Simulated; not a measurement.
Reactions of `[AlH2][NH][SiH3]`.

Calculated with an electronic-structure code (gas phase, PBE0-D4/def2-TZVP geometries, no zero-point term in ΔE). CCSD(T)/CBS adds triple-zeta CCSD(T) − MP2 to the extrapolated MP2 energy (def2 sets, frozen cores). This one scheme is used for every species. Functionals use def2-TZVPP. Elements past krypton have def2 core potentials. For Ge, Sb, Se, Te outer-core shells are correlated without core-valence functions, which leaves a few kJ/mol of doubt a bond. Scalar relativity is left out up to krypton. One conformer a species, not always the lowest. Close contacts that the SMILES don't draw, and that count in the energies: Cl···Al 2.53 Å in `[AlH2][CH2]C(Cl)Cl`.

| reaction | r2SCAN-D4 (kcal/mol) | CCSD/CBS(def2) (kcal/mol) | CCSD(T)/CBS(def2) (kcal/mol) |
| --- | --- | --- | --- |
| `[AlH2][NH][SiH3]` + `CCC(Cl)Cl` → `[AlH2][CH2]C(Cl)Cl` + `CN[SiH3]` | 31.1 | 34.5 | 33.8 |
| `[AlH2][NH][SiH3]` + `F[CH2][GeH2][Cl]` → `[F][AlH][NH][SiH3]` + `[CH3][GeH2][Cl]` | -73.6 | -75.7 | -75.4 |
| `[AlH2][NH][SiH3]` + `[SiH3]N[SiH2]O[SiH3]` → `[AlH2][NH][SiH2]O[SiH3]` + `[SiH3]N[SiH3]` | 0.8 | 0.5 | 0.7 |
| `[AlH2][NH][SiH3]` + `CC(C)[TeH]` → `[SiH3][NH][AlH][TeH]` + `CCC` | -37.5 | -36.6 | -35.9 |
| `[AlH2][NH][SiH3]` + `CC(O)O` → `CC(O)[O][AlH2]` + `N[SiH3]` | -6.4 | -6.1 | -5.9 |
| `[AlH2][NH][SiH3]` + `[SiH3]N[SiH3]` → `[AlH2][N]([SiH3])[SiH3]` + `N[SiH3]` | 0.4 | 0.7 | 0.3 |
| `[AlH2][NH][SiH3]` + `NB[SeH]` → `NB[Se][SiH3]` + `[NH2][AlH2]` | -2.2 | -1.3 | -1.9 |
| `[AlH2][NH][SiH3]` + `C[Si](C)(O)Cl` → `C[Si](O)([SiH3])Cl` + `C[NH][AlH2]` | 36.2 | 37.7 | 37.3 |
| `[AlH2][NH][SiH3]` + `O[Si](F)([SiH3])S` → `F[SiH2][NH][AlH2]` + `O[SiH]([SiH3])S` | 0.4 | -0.6 | -0.5 |
| `[AlH2][NH][SiH3]` + `F[SiH2][SbH2]` → `F[SiH2][AlH][NH][SiH3]` + `[SbH3]` | 7.9 | 8.9 | 8.8 |

Largest T1 diagnostic: 0.014, for `[SbH3]`.

Wall-clock times of runs on species here (4 to 14 atoms): PBE0-D4/def2-TZVPP single point (29 runs), 0.35 to 5.5 s each on 2 to 4 threads, plus one NVIDIA H100 GPU for one of the runs; PBE0-D4/def2-TZVP vibrational analysis (22 runs), 3.5 s to 3.6 min each on 2 to 4 threads. They ran on various AMD EPYC, Arm Neoverse and Intel Xeon processors (where recorded). Some hosts and some GPUs were shared, and the program was a development build.
